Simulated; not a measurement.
Consider the redistribution: `C[SiH2]C[S][AlH2]` + `CC[N](C)[AlH2]` → `C[SiH2][N](C)[AlH2]` + `CCC[S][AlH2]`.

Calculated with an electronic-structure code (gas phase, PBE0-D4/def2-TZVP geometries, no zero-point term in ΔE). CCSD(T)/CBS is the MP2 limit (def2-TZVPP, def2-QZVPP) plus CCSD(T) − MP2 in def2-TZVPP, frozen cores. DFT in def2-TZVPP. Each species was taken in one conformer, which may not be the lowest.

`C[SiH2]C[S][AlH2]`:

Cartesian coordinates in Å:
```
C -0.005 0.680 -2.125
Si -1.011 0.937 -0.579
C -0.291 -0.060 0.857
S 1.420 0.559 1.193
Al 1.378 -1.448 2.047
H -0.020 -0.369 -2.430
H -0.406 1.278 -2.947
H 1.033 0.973 -1.957
H -2.417 0.485 -0.780
H -1.021 2.363 -0.160
H -0.933 0.037 1.737
H -0.317 -1.114 0.513
H 1.773 -2.668 1.119
H 0.817 -1.653 3.512
```

`CC[N](C)[AlH2]`:

Z-matrix (Å, degrees):
```
C
C 1 1.512
H 1 1.093 2 111.6
H 1 1.092 2 110.0 3 -119.7
H 1 1.093 2 111.6 3 120.6
N 2 1.446 1 114.3 3 -60.3
H 2 1.102 1 109.1 3 177.1
H 2 1.102 1 109.1 3 62.3
Al 6 1.778 2 129.2 1 0.1
C 6 1.447 2 111.1 1 -179.9
H 9 1.585 6 114.7 2 180.0
H 9 1.582 6 122.1 2 -0.0
H 10 1.099 6 111.5 2 -59.9
H 10 1.099 6 111.5 2 59.8
H 10 1.092 6 110.8 2 180.0
```

`C[SiH2][N](C)[AlH2]`:

```xyz
15

C    -0.603    0.886   -1.952
Si    0.403    1.045   -0.386
N     0.260   -0.336    0.653
C    -1.079   -0.599    1.178
Al    1.632   -1.374    1.116
H    -0.479    1.777   -2.573
H    -1.669    0.781   -1.734
H    -0.287    0.018   -2.537
H     1.846    1.195   -0.714
H    -0.062    2.265    0.340
H    -1.789   -0.853    0.383
H    -1.481    0.271    1.713
H    -1.067   -1.437    1.880
H     1.309   -2.562    2.115
H     3.065   -1.076    0.519
```

`CCC[S][AlH2]`:

```xyz
14

C    -1.827   -0.685   -0.888
C    -0.458   -0.026   -0.852
C     0.489   -0.740    0.093
S     2.183   -0.050    0.067
Al    2.044    1.508    1.570
H    -2.290   -0.690    0.102
H    -2.500   -0.157   -1.567
H    -1.759   -1.722   -1.227
H    -0.018   -0.007   -1.854
H    -0.552    1.019   -0.539
H     0.598   -1.789   -0.193
H     0.103   -0.720    1.114
H     3.319    2.405    1.828
H     0.669    1.655    2.346
```

CCSD(T)/CBS gives -1.21 eV.

Another level gave -1.21 eV. Which?
A. MP2/def2-TZVPP
B. HF/def2-TZVPP
C. PBE-D4/def2-TZVPP
D. PBE0-D4/def2-TZVPP

A. MP2/def2-TZVPP -1.21, HF/def2-TZVPP -1.43, PBE0-D4 -1.12, PBE-D4 -1.07 eV.

Largest T1 diagnostic among the species: 0.012.

In def2-TZVPP, CCSD(T) changes the Hartree–Fock value by +0.23 eV (the triples alone add +0.03 eV) and MP2 changes it by +0.23 eV. The D4 term adds +0.03 eV with B3LYP and +0.02 eV with PBE0; it sums over pairs of atoms, weighted by their polarisabilities, and B3LYP, whose exchange is more repulsive, gets the larger term.

B3LYP here is the variant with VWN-RPA as its local correlation; programs differ in this.

CCSD(T)/CBS has its own doubt, a few kJ/mol and more with outer-core shells, so smaller differences from it don't rank the levels.

Wall times of runs on species here (14 to 15 atoms): PBE-D4/def2-TZVPP single point (4 runs), 2.3 to 4.1 s each; PBE0-D4/def2-TZVPP single point (4 runs), 2.8 to 6 s each; MP2/def2-QZVPP single point (4 runs), 25 to 48 s each; PBE0-D4/def2-TZVP relaxation (4 runs), 28 to 95 s each; PBE0-D4/def2-TZVP vibrational analysis, 3 min; CCSD(T)/def2-TZVPP single point (4 runs), 8.3 to 18 min each. They ran on 4 threads of Arm Neoverse V1 or Arm Neoverse V2 (where recorded). Some hosts were shared with other jobs. The program was a development build.
